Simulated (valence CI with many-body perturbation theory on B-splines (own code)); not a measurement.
Results of a calculation; reference values are marked as such.
## Fr⁴⁸⁺: magnetic and hyperfine properties of the levels

Method: valence CI with perturbative core correlation (CI+MBPT): three valence electrons over a frozen Dirac-Fock core [Kr], radial functions for each j: 7 s, 7 p, 8 d, 6 f, 4 g, 1 h, with the one-electron correlation potential Σ1 (screened to all orders), the two-electron term Σ2, the three-electron term Σ3, Breit, model QED; selected single and double excitations, second order for the rest, scaled by the run's own slope (own B-spline code, finite nucleus).

No measured spectrum was set against this ion. As an estimate, large intervals hold to a few tenths of a per cent, small ones and those within an open d or f shell to about a per cent. The list stops below the first excitations out of the core.

A/g_I is the dipole constant over the nuclear g factor μ/I (μ in nuclear magnetons, uniformly magnetised nucleus), B/Q the quadrupole constant per barn. Both hold the static response of the core; the bare values leave it out. Large factors of s and p1/2 electrons are usually good to 5 to 10 %; those of open d and f shells near neutrality can be off by tens of per cent, and small factors of p3/2, d and f electrons come from cancelling terms and can be off by a factor of two or in sign, in half-filled shells by more. B is blank for J = 1/2, where it vanishes, and for nearly pure S terms. Energies count from the lowest level.

Levels are named by their leading jj configuration (3d3/2^4 stands for four electrons in 3d with j = 3/2), which in mixed levels can hold well under half, so a name can repeat and another be missing. Letters in brackets count levels of one name in rising energy.

```tsv
Level	E (cm⁻¹)	g	A/g_I (MHz)	A/g_I bare	B/Q (MHz/b)	B/Q bare
(4d3/2^3) J=3/2	0	0.737	54600	53100	-36900	-35800
(4d3/2^2 4d5/2) J=5/2 [a]	319950	1.058	30300	30200	-19700	-19200
(4d3/2^2 4d5/2) J=3/2	342190	1.167	23900	24300	-5930	-5730
(4d3/2^2 4d5/2) J=9/2	362240	1.032	34500	34200	40900	39400
(4d3/2^2 4d5/2) J=7/2	362250	1.037	33400	33200	15800	15200
(4d3/2^2 4d5/2) J=1/2	364110	1.801	-26900	-23800		
(4d3/2^2 4d5/2) J=5/2 [b]	455760	1.224	19900	20500	63000	60800
(4d3/2 4d5/2^2) J=7/2 [a]	675170	1.131	23700	23900	-6180	-6040
(4d3/2 4d5/2^2) J=9/2	695860	1.133	25500	25600	9920	9430
(4d3/2 4d5/2^2) J=3/2 [a]	712190	1.107	29000	29100	-35200	-34000
(4d3/2 4d5/2^2) J=1/2	724330	1.524	-12900	-11000		
(4d3/2 4d5/2^2) J=5/2 [a]	726940	1.316	6690	7670	41100	39700
(4d3/2 4d5/2^2) J=11/2	733790	1.084	29100	29000	74800	72400
(4d3/2 4d5/2^2) J=5/2 [b]	765110	1.084	31300	31200	-14800	-14300
(4d3/2 4d5/2^2) J=7/2 [b]	766380	1.083	30200	30100	15100	14700
(4d3/2 4d5/2^2) J=3/2 [b]	845140	0.867	49700	48700	49200	47600
(4d5/2^3) J=9/2	1050400	1.170	20300	20600	4100	3980
(4d5/2^3) J=3/2	1101000	1.156	20900	21200	1930	1850
(4d5/2^3) J=5/2	1141400	1.172	20300	20600	3820	3700
```

Timing: the calculation behind this took 42 s of wall time on one thread of Intel Xeon at 2.3 GHz. The host was shared with other jobs, which can slow a run.
